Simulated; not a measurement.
Consider the cleavage of the Si–Ga bond: `[SiH3][Ga]1[O][SiH2][S]1` + `CC[TeH]` → `CC[Te][SiH3]` + `[O]1[SiH2][S][GaH]1`.

Isolated molecules relaxed with PBE0-D4/def2-TZVP; ΔE leaves out vibrations. CBS: MP2 limit from def2 TZ/QZ plus the TZ coupled-cluster correction, frozen cores. DFT in def2-TZVPP. Elements past krypton have def2 core potentials. For Ga, Te outer-core shells are correlated without core-valence functions, which leaves a few kJ/mol of doubt a bond. Scalar relativity is left out up to krypton. Each species was taken in one conformer, which may not be the lowest.

`[SiH3][Ga]1[O][SiH2][S]1`:

Z-matrix (Å, degrees):
```
Si
S 1 2.165
Ga 1 2.613 2 54.4
O 1 1.646 2 98.6 3 0.0
H 1 1.485 2 111.4 3 118.8
H 1 1.485 2 111.4 3 -118.8
Si 3 2.386 1 167.0 2 180.0
H 7 1.485 3 108.9 1 -60.7
H 7 1.484 3 109.4 1 179.1
H 7 1.485 3 108.9 1 58.9
```

`CC[TeH]`:

Cartesian coordinates in Å:
```
C -0.541 0.256 -1.012
C 0.438 0.118 0.135
Te -0.457 -1.020 1.734
H -0.829 -0.718 -1.415
H -0.093 0.832 -1.826
H -1.452 0.774 -0.703
H 0.714 1.088 0.547
H 1.341 -0.410 -0.169
H 0.880 -0.919 2.710
```

`CC[Te][SiH3]`:

Cartesian coordinates in Å:
```
C -0.127 1.657 -1.542
C 0.288 0.620 -0.521
Te -1.444 -0.448 0.222
Si -0.130 -1.913 1.735
H -0.624 1.199 -2.400
H 0.752 2.193 -1.913
H -0.809 2.394 -1.112
H 0.772 1.075 0.343
H 0.957 -0.125 -0.951
H -1.100 -2.806 2.417
H 0.852 -2.730 0.974
H 0.613 -1.116 2.747
```

`[O]1[SiH2][S][GaH]1`:

Cartesian coordinates in Å:
```
O -0.641 -0.078 -0.984
Si -0.270 1.012 0.193
S 1.041 -0.246 1.380
Ga 0.357 -1.461 -0.327
H 0.449 2.202 -0.325
H -1.454 1.446 0.975
H 0.518 -2.875 -0.913
```

```tsv
level	ΔE (kJ/mol)
PBE-D4	-23.3
B97M-V	-26.4
r2SCAN0-D4	-30.4
ωB97X-V	-28.5
PBE0	-25.6
CAM-B3LYP	-23.4
SCS-MP2/def2-TZVPP	-32.9
SCS-MP2/def2-QZVPP	-34.9
```

Task: What does CCSD(T)/CBS give? (An estimate is asked.)

Result: the program gave: -28.0 kJ/mol. The listed levels differ from it by 4.7, 1.6, -2.4, -0.5, 2.4, 4.6, -4.9, -6.9 kJ/mol.

Task: What do rigid-rotor, harmonic-oscillator terms from PBE0-D4/def2-TZVP frequencies (298.15 K, 1 bar) make of the CCSD(T)/CBS value? (An estimate is asked.)

Result: Computed: ΔZPE = +2.2 kJ/mol, ΔH = -27.5 kJ/mol, ΔS = -15 J/(mol·K), ΔG = -22.9 kJ/mol. Modes under 50 cm⁻¹ make the entropy rough.

Largest T1 diagnostic among the species: 0.015.

Leaving LDA and LC-ωPBE aside and taking each functional with its dispersion term where it has one, the values, not all of them listed here, spread over 10.8 kJ/mol, from PBE-QIDH to BLYP-D4. From PBE to PBE0 (25 % exact exchange), in def2-TZVPP and without D4, ΔE moves by −3.9 kJ/mol. At CCSD(T), def2-SVP lies +7.2 kJ/mol from the extrapolated value and def2-TZVPP +2.5 kJ/mol.

CCSD(T)/CBS has its own doubt, a few kJ/mol and more with outer-core shells, so smaller differences from it don't rank the levels.

Wall-clock times of runs on species here (7 to 12 atoms): BLYP-D4/def2-TZVPP single point (4 runs), 2.4 to 3.7 s each on 2 to 4 threads, plus one NVIDIA H100 GPU for one of the runs; PBE0-D4/def2-TZVPP single point (4 runs), 3 to 6 s each on 2 to 4 threads, plus one NVIDIA H100 GPU for one of the runs; CCSD(T)/def2-SVP single point (4 runs), 3.9 to 13 s each on 2 to 4 threads, plus one NVIDIA H100 GPU for one of the runs; B97M-V/def2-TZVPP single point (4 runs), 4.4 to 18 s each on 2 to 4 threads, plus one NVIDIA H100 GPU for one of the runs; PBE0-D4/def2-TZVP relaxation (4 runs), 19 to 87 s each on 2 to 4 threads, plus one NVIDIA H100 GPU for one of the runs; PBE0-D4/def2-TZVP vibrational analysis (4 runs), 1.8 to 5.2 min each on 2 to 4 threads, plus one NVIDIA H100 GPU for one of the runs. They ran on AMD EPYC 7R13 or Arm Neoverse V1 (where recorded). Some hosts and some GPUs were shared with other jobs. The program was a development build.
